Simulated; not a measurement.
Results of a calculation; reference values are marked as such.
Ionisation ladder of lawrencium, from Lr LXXXIX to Lr XCI. Each ion is in the ground configuration listed by NIST, and IE = E(next ion) - E(this ion). Code: a radial shooting solver on a logarithmic mesh with Libxc functionals. Model: scalar-relativistic Kohn-Sham, SCAN, spin-polarised, spherical densities, finite nucleus; open shells are filled with parallel spins first (spin-orbit coupling, left out, can overturn this in heavy ions); meta-GGA in the generalised Kohn-Sham scheme; Fermi nuclear charge, rms radius 5.95 fm (estimated from 0.836 A^(1/3) + 0.57 fm).

| species | configuration | E (hartree) | IE, Delta-SCF (eV) | <r> HOMO (bohr) | IE, NIST (eV) | kind | error (eV) |
|---|---|---|---|---|---|---|---|
| Lr LXXXIX | [Ne] 3s2 3p3 | -26392.0213 | 13778.2 | 0.121 | 13300 | theory | +478.2 |
| Lr XC | [Ne] 3s2 3p2 | -25885.6832 | 13959.5 | 0.121 | 15300 | theory | -1340.5 |
| Lr XCI | [Ne] 3s2 3p1 | -25372.6824 | 14135.9 | 0.120 | 15600 | theory | -1464.1 |

Reference values: NIST Atomic Spectra Database (exp. = measured, semi-emp. = semi-empirical, theory = theoretical value adopted there). The ionisation energy per charge of the ion left behind rises most, in proportion, at Lr XC ([Ne] 3s2 3p2), from 154.81 to 155.11 eV. Open shells are spherical and high-spin; term and fine-structure splittings are not resolved. Spin-orbit splitting is averaged out at the scalar-relativistic level.

Run times: 4 timed runs behind this took 0.19 to 5.5 s of wall time each, on one thread (processor not recorded).
